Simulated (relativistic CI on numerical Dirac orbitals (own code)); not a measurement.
**U⁷⁺: sensitivity of the levels to the model**

Base calculation: Dirac-Coulomb-Breit CI, orbitals from a KLI potential per configuration, a model potential for QED, unscaled Slater integrals.

CI space (outside the closed core [Xe] 4f14): 5d¹⁰6s²6p⁵, 5d¹⁰6s²6p⁴5f, 5d¹⁰6s6p⁶, 5d¹⁰6s²6p⁴6d, 5d¹⁰6s²6p³5f6d, 5d¹⁰6s²6p⁴6f, 5d¹⁰6s6p⁵6d, 5d¹⁰6s²6p⁴7s, 5d¹⁰6s²6p³5f7s, 5d¹⁰6s6p⁵5f, 5d¹⁰6s6p⁴5f², 5d¹⁰6s²6p⁴6g, 5d¹⁰6s²6p⁴7p, 5d¹⁰6s6p⁵6f, 5d¹⁰6p⁶5f, 5d⁹6s²6p⁵5f, 5d¹⁰6s²6p³5f5g, 5d¹⁰6s²6p⁴7d, 5d¹⁰6s6p⁵6g, 5d¹⁰6p⁶6d, 5d¹⁰6s²6p⁴8s, 5d¹⁰6s²6p⁴5g, 5d¹⁰6s²6p³6d6f, 5d¹⁰6s6p⁵7s, 5d¹⁰6s6p⁴6d², 5d¹⁰6s²6p³6d², 5d¹⁰6s²6p²5f6d², 5d¹⁰6s²6p²6d³, 5d¹⁰6s²6p²6d²6f, 5d¹⁰6s6p³6d³, 5d¹⁰6s²6p²6d²7s, 5d¹⁰6p⁵5f², 5d¹⁰6p⁴5f³, 5d¹⁰6p⁴5f²6d, 5d¹⁰6p⁴5f²6f, 5d¹⁰6p⁴5f²7s, 5d¹⁰6s²6p³7s², 5d¹⁰6s²6p²5f7s², 5d¹⁰6s²6p²6d7s², 5d¹⁰6s²6p²6f7s², 5d¹⁰6s6p³6d7s². Double excitations out of closed p, d and f shells are left out; levels of such configurations are missing from the list, as are those of other unlisted configurations, and high levels can miss mixing partners. These lack a partner that the ground configuration has and come out too high: 5d¹⁰6s6p⁵5f, 5d¹⁰6s²6p⁴6g, 5d¹⁰6s²6p⁴7p, 5d¹⁰6s6p⁵6f, 5d⁹6s²6p⁵5f.

The lowest level and the first level of each name with at least 55 % of one term (blank where a level has no safe partner in the second run):

| Level | Base (cm⁻¹) | Shift (cm⁻¹) |
| --- | --- | --- |
| 5d¹⁰6s²6p⁵ ²P°3/2 | 0 | 0 |
| 5d¹⁰6s²6p⁴5f ⁴F°7/2 | 89325 | -1399 |
| 5d¹⁰6s²6p⁴5f ²G°9/2 | 98402 | -1398 |
| 5d¹⁰6s²6p⁴5f ⁴G°11/2 | 100454 | -1399 |
| 5d¹⁰6s²6p⁴5f ²F°7/2 | 111460 | -1390 |
| 5d¹⁰6s²6p⁴5f ⁴F°3/2 | 173026 | -1389 |
| 5d¹⁰6s²6p⁴5f ²H°9/2 | 189399 | -1383 |
| 5d¹⁰6s²6p⁴5f ²P°1/2 | 194301 |  |
| 5d¹⁰6s²6p⁴5f ²D°5/2 | 195357 | -1387 |
| 5d¹⁰6s²6p⁴5f ²H°11/2 | 196787 | -1386 |
| 5d¹⁰6s²6p⁴6d ⁴F9/2 | 222868 | +2250 |
| 5d¹⁰6s²6p⁴6d ⁴D1/2 | 291024 | +2043 |
| 5d¹⁰6s²6p⁴7s ⁴P5/2 | 301274 | +5372 |

At this charge configurations can still be misplaced by up to about 7 % of their energy. Levels and lines within the n = 5 or 6 shells can be off by up to 10 % or somewhat more, and those that change n by about 2 %, since core polarisation is missing. Levels that differ in their count of f electrons can be misplaced by several ten thousand cm⁻¹, since the correlation energy of f electrons is missing or only estimated; rates across such gaps can be off by orders of magnitude.

Q: One thing was changed in a second run, which moved the levels as shown. Which?
A. Breit term removed
B. P86 correlation estimate
C. configuration mixing switched off
D. QED terms removed

A: B. P86 correlation estimate. A correlation estimate moves all levels of a configuration together before mixing; mixed levels move by a weighted share.

LS names give the leading component of a level, which can be under half, so a name can repeat, a term be missing and a line seem to break the LS rules.

Two timed runs behind this took 20 s of wall time each, on one thread of Arm Neoverse V1. The hosts were shared with other jobs.
